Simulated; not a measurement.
Er(fmdH)3 (C3H9ErN6), relaxed as a quartet with UKS r2SCAN-D4/def2-SVP, starting from the GFN2-xTB geometry. Force threshold 0.03 eV/Å.

In the def2 sets Er takes a core potential; there is no spin–orbit coupling. With an open 4f shell the SCF may have ended on a state above the lowest. The relaxation made no stability test and no search for a lower SCF solution. No other spin state of charge 0 was run.

Start:

```
atom    x (Å)    y (Å)    z (Å)
 Er1  -0.0102   0.0143   0.0000
  N2   0.6458   2.3066  -0.0004
  C3   0.8523   2.2879  -1.2987
  N4   0.6355   1.1817  -1.9751
  H5   0.8412   3.2151   0.4136
  H6   1.2037   3.1938  -1.8176
  H7   0.8253   1.2880  -2.9689
  N8  -1.7691   0.0518   1.6087
  C9  -2.6527  -0.3194   0.7085
 N10  -2.2714  -0.5140  -0.5346
 H11  -2.1783   0.1688   2.5329
 H12  -3.7073  -0.4653   0.9936
 H13  -3.0396  -0.7961  -1.1395
 N14   1.7333  -0.8975   1.3438
 C15   1.8045  -1.9731   0.5910
 N16   1.0036  -2.0965  -0.4445
 H17   2.4021  -0.9124   2.1105
 H18   2.5315  -2.7669   0.8270
 H19   1.1497  -2.9670  -0.9505
```

| step | energy (eV) | largest force component (eV/Å) | SCF passes |
| --- | --- | --- | --- |
| 1 | -39809.2478 | 0.593 | 202 |
| 2 | -39809.3325 | 0.323 | 68 |
| 3 | -39809.3843 | 0.098 | 80 |
| 4 | -39809.4039 | 0.133 | 72 |
| 5 | -39809.4112 | 0.058 | 69 |
| 6 | -39809.4132 | 0.098 | 66 |
| 7 | -39809.4146 | 0.133 | 67 |
| 8 | -39809.4153 | 0.030 | 74 |

Force components are those of the run's own axes.

End:

```xyz
19

Er   -0.034    0.008    0.005
N     0.420    2.297   -0.030
C     0.854    2.238   -1.282
N     0.808    1.065   -1.898
H     0.501    3.210    0.403
H     1.251    3.141   -1.795
H     1.152    1.074   -2.852
N    -1.704   -0.161    1.626
C    -2.648   -0.313    0.708
N    -2.278   -0.282   -0.565
H    -2.035   -0.194    2.584
H    -3.711   -0.464    0.995
H    -3.033   -0.410   -1.230
N     1.818   -0.758    1.200
C     1.796   -1.926    0.573
N     0.837   -2.133   -0.319
H     2.567   -0.656    1.876
H     2.558   -2.707    0.787
H     0.881   -3.031   -0.786
```

By distances, no bond broke or formed. The bond that changes most is Er1–N8, from 2.38 to 2.33 Å (atoms count from 1).

No frequencies were taken in this run, so the end may be a saddle point.

It took 23 min on 4 threads of Intel Xeon on a shared host, peak host memory 1.5 GiB.
